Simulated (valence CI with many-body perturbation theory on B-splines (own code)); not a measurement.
Rg70+: calculated level list

Calculated by configuration interaction combined with many-body perturbation theory (CI+MBPT): five valence electrons over a frozen Dirac-Fock core [Kr], radial functions for each j: 7 s, 7 p, 8 d, 6 f, 4 g, 1 h, with the one-electron correlation potential Σ1 (screened to all orders), the two-electron term Σ2, the three-electron term Σ3, Breit, model QED; selected single and double excitations, second order for the rest (own B-spline code, finite nucleus).

No measured spectrum was set against this ion. As an estimate, large intervals hold to a few tenths of a per cent, small ones and those within an open d or f shell to about a per cent. The list stops below the first excitations out of the core. Only levels of the ground parity were solved; by the run's estimate the other parity begins above the list, which can be wrong where configurations are misplaced. The start configuration was taken from a lighter ion of the sequence.

Levels 1 to 10 of 10, with energies above the lowest level, (4d3/2^4 4d5/2) J=5/2. "Leading %" is the weight of the configuration and term that name the level; weights of strongly mixed levels are sums over their largest components and can fall short. In the jj column 3d3/2^4 stands for four electrons in 3d with j = 3/2. Lifetimes count E1, E2, E3, M1 and M2 decay at the calculated energies, and are blank where another channel may lead or the interval is too uncertain; long ones can be off by a factor of two.

| No. | Configuration | Term | J | E (cm⁻¹) | Leading % | Lifetime | g | Leading jj |
| --- | --- | --- | --- | --- | --- | --- | --- | --- |
| 1 | 4d5 | 2D | 5/2 | 0 | 29 |  | 1.211 | 4d3/2^4 4d5/2 (99 %) |
| 2 | 4d5 | 6S | 5/2 | 1133500 | 27 | 24.8 ns | 1.307 | 4d3/2^3 4d5/2^2 (99 %) |
| 3 | 4d5 | 4G | 7/2 | 1194400 | 28 | 58.1 ns | 1.168 | 4d3/2^3 4d5/2^2 (100 %) |
| 4 | 4d5 | 2H | 11/2 | 1205600 | 48 |  | 1.084 | 4d3/2^3 4d5/2^2 (100 %) |
| 5 | 4d5 | 4D | 3/2 | 1205900 | 36 | 29.1 ns | 1.096 | 4d3/2^3 4d5/2^2 (100 %) |
| 6 | 4d5 | 2G | 9/2 | 1236200 | 39 | 26.0 μs | 1.122 | 4d3/2^3 4d5/2^2 (100 %) |
| 7 | 4d5 | 2D | 5/2 | 1259400 | 43 | 2.29 μs | 1.114 | 4d3/2^3 4d5/2^2 (99 %) |
| 8 | 4d5 | 2F | 7/2 | 1280200 | 40 | 1.46 μs | 1.048 | 4d3/2^3 4d5/2^2 (100 %) |
| 9 | 4d5 | 2S | 1/2 | 1289700 | 38 | 8.37 μs | 1.667 | 4d3/2^3 4d5/2^2 (99 %) |
| 10 | 4d5 | 2D | 3/2 | 1390200 | 68 | 575 ns | 0.813 | 4d3/2^3 4d5/2^2 (99 %) |

The ionisation energy to 4d4 3P_0 of the next ion comes out as 5192.6 eV. All 10 levels together are meant to be complete up to 2022700 cm⁻¹.

The calculation behind this needed 1.8 min of wall time on one thread of Arm Neoverse V2. The host was shared, so the time is rough.
